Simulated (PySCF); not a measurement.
Compound: C4H4N2Si (charge +1 and doublet state).
Atom-mapped SMILES: `[N:1]#[C:2][C+:3]1[CH:4][CH:5]=[N:6][SiH2:7]1` (hydrogens: H8 on C4; H9 on C5; H10, H11 on Si7)

Structure used (GFN2-xTB), in Å, numbered top down from 1:
```
atom  x, y, z in Å
N1     2.746    0.781   -1.582
C2     1.786    0.477   -1.028
C3     0.645    0.051   -0.375
C4     0.221   -1.211   -0.145
C5    -1.026   -1.222    0.580
N6    -1.505   -0.085    0.872
Si7   -0.677    1.378    0.404
H8     0.752   -2.098   -0.463
H9    -1.540   -2.134    0.871
H10   -1.345    2.041   -0.701
H11   -0.051    2.025    1.542
```

Level of theory: UKS B3LYP, pcH-1 on C H N Si, non-relativistic, mean-field spin-orbit, GIAO in PySCF 2.14.0. Geometry: GFN2-xTB; no solvent, vibrations or thermal averaging. Couplings are sensitive to structure, and on GFN2-xTB geometries they can be far from those on DFT ones, by a factor of two or more for some ions and for spin on atoms past the first row. Stability of the SCF solution: not tested.

Principal values of hyperfine tensors in MHz (contact, dipolar and spin–orbit terms together), for some of the nuclei:

```
atom  isotope      A1      A2      A3  alike by the symmetry of this geometry
  H9       1H  116.97  119.55  136.05                                    none
  N6      14N   48.82   57.25  154.35                                    none
  C3      13C   35.43   44.19   79.98                                    none
  C4      13C   18.94   20.01   42.04                                    none
 Si7     29Si   -6.18   23.56   32.70                                    none
  C5      13C  -26.27   -9.73    0.34                                    none
  H8       1H   -9.72   -6.45    2.20                                    none
 H10       1H   -4.87   -2.85    5.07                                     H11
```

(1) Split each tensor into its isotropic and traceless parts, and turn a_iso into mT with g = 2.0043.

(2) What spin density at the nucleus of C3 lies behind its contact coupling (g_N = 1.40482)?

(3) N1 (14N, g_N = 0.40376) isn't in the table. Its spin density at the nucleus is 0.0059 bohr⁻³. What is its contact coupling?

(4) Which nucleus of the table has the largest anisotropic coupling, and what is its form?

(5) In a single crystal, with the field along each principal axis of the tensor of H9 in turn, what first-order splitting does this nucleus give (isotropic g, quadrupole terms neglected)?

Results:

(1) a_iso = (A1 + A2 + A3)/3, Ti = Ai − a_iso; 1 mT corresponds to 28.052 MHz. The tensors hold a spin–orbit part: the run splits a_iso into a_FC + a_SO, and T includes its anisotropic share.

```csv
atom,a_iso (MHz),a_FC,a_SO,a_iso (mT),T1,T2,T3
H9,124.19,124.18,0.01,4.427,-7.22,-4.64,11.86
N6,86.81,86.70,0.11,3.095,-37.99,-29.55,67.54
C3,53.20,53.25,-0.05,1.896,-17.77,-9.01,26.78
C4,27.00,27.12,-0.12,0.962,-8.05,-6.98,15.04
Si7,16.69,16.78,-0.08,0.595,-22.87,6.87,16.00
C5,-11.88,-11.87,-0.01,-0.424,-14.38,2.15,12.23
H8,-4.66,-4.63,-0.03,-0.166,-5.07,-1.79,6.86
H10,-0.88,-0.89,0.00,-0.031,-3.99,-1.96,5.95
```

(2) a_FC = (2μ0/3) gₑ μB g_N μN ρ(0)/(2S·h) = 800.24 MHz × g_N × ρ(0)/(2S), with ρ in bohr⁻³. With a_FC = 53.25 MHz and 2S = 1, ρ(0) = 0.04737 bohr⁻³.

(3) By the same relation, a_FC = 1.91 MHz. Its full tensor has the principal values -4.09, -2.89, 12.83 MHz.

(4) N6: -38.0, -29.6, 67.5 MHz (the dipolar term alone has -38.2, -29.5, 67.7), rhombic: the two smaller values differ by 12 % of the largest.

(5) 2 lines (I = 1/2), spaced by |A_i|/(g × 13.996): 4.17, 4.26, 4.85 mT along the axes of A1, A2 and A3.

The SMILES draws the unpaired electron on C4; the largest computed Mulliken spin population is on N6 (0.78 against 0.09).

Run time: the PySCF run behind this (11 atoms in its input) took 56 s on one thread of Arm Neoverse V1, with a peak memory of 0.87 GiB. The host was shared with other jobs.
